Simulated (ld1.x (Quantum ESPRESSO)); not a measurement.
**Cu (Z = 29) PAW: all-electron and pseudo phase curves**

* Element: Cu (Z = 29)
* Generator: ld1.x (Quantum ESPRESSO) 7.5
* Type: PAW
* Functional: LDA (PZ)
* Relativity: fully relativistic
* Frozen core: [Ne]
* Valence charge: 19
* Reference configuration: 3s2 3p6 3d10 4s0.5 4p0.5
* Partial waves: 3s (bound): rcut 1.30, rcutus 1.40 bohr; 4s (bound): rcut 1.30, rcutus 1.40 bohr; 3p (bound): rcut 1.15, rcutus 1.30 bohr; 4p (bound): rcut 1.15, rcutus 1.30 bohr; 3d (bound): rcut 1.10, rcutus 1.40 bohr; 3d channel at 0.65 Ry: rcut 1.10, rcutus 1.40 bohr
* Local potential: all-electron potential smoothed inside 1.40 bohr (lloc = -1)
* Core correction: Bessel-smoothed model core inside 0.80 bohr
* Augmentation charge: PSQ, inside the norm-conserving radii

Open shells are filled in proportion to 2j + 1 (rel_dist='average').

The phase is arctan(r·u′/u) with u = r·R(r), unwrapped; energies in Ry, scanned from -10 to 5 Ry. A pole is an energy at which the radial function vanishes at the test radius. The pseudo phase is shifted by a multiple of π to meet the all-electron one at the reference energy, and phase errors are pseudo minus all-electron; the curves can meet again beyond the range given. Levels narrower than the energy grid can be missing from the lists of poles.

Task: For each channel, where are the poles, and over which energies does the pseudopotential scatter like the atom?

Result:

| channel | radius (bohr) | reference energy (Ry) | poles, all-electron | poles, pseudo | unbroken range about the reference energy with phases within 0.05 rad | phase error 1 Ry above the reference energy (rad) |
| --- | --- | --- | --- | --- | --- | --- |
| s | 1.55 | -0.42 | -8.21 | -8.22 | -8.7 to 0.9 | -0.019 |
| p1/2 | 1.55 | -0.11 | -5.12 | -5.12 | the whole range | -0.000 |
| p3/2 | 1.55 | -0.10 | -4.90 | -4.90 | the whole range | -0.000 |
| d3/2 | 1.55 | -0.49 | 0.39 | 0.39 | the whole range | +0.000 |
| d5/2 | 1.55 | -0.47 | 0.43 | 0.43 | the whole range | -0.000 |

The ghost test of this file was not conclusive.

Phases in the p1/2 channel:

```csv
E (Ry),all-electron,pseudo
-10.00,1.338,1.338
-9.52,1.328,1.328
-9.04,1.317,1.317
-8.56,1.303,1.302
-8.08,1.284,1.284
-7.60,1.258,1.258
-7.12,1.217,1.217
-6.64,1.138,1.137
-6.16,0.888,0.887
-5.68,-0.818,-0.818
-5.20,-1.536,-1.536
-4.72,-1.671,-1.672
-4.24,-1.732,-1.732
-3.76,-1.770,-1.771
-3.28,-1.801,-1.801
-2.80,-1.828,-1.828
-2.32,-1.854,-1.854
-1.84,-1.881,-1.881
-1.36,-1.911,-1.911
-0.88,-1.945,-1.945
-0.40,-1.985,-1.985
0.08,-2.034,-2.034
0.56,-2.095,-2.095
1.04,-2.174,-2.175
1.52,-2.282,-2.283
2.00,-2.432,-2.434
2.48,-2.646,-2.651
2.96,-2.940,-2.952
3.44,-3.297,-3.315
3.92,-3.641,-3.663
4.40,-3.911,-3.932
4.88,-4.103,-4.123
```

Run time: the calculation behind this took 1.8 s of wall time on one thread (processor not recorded).
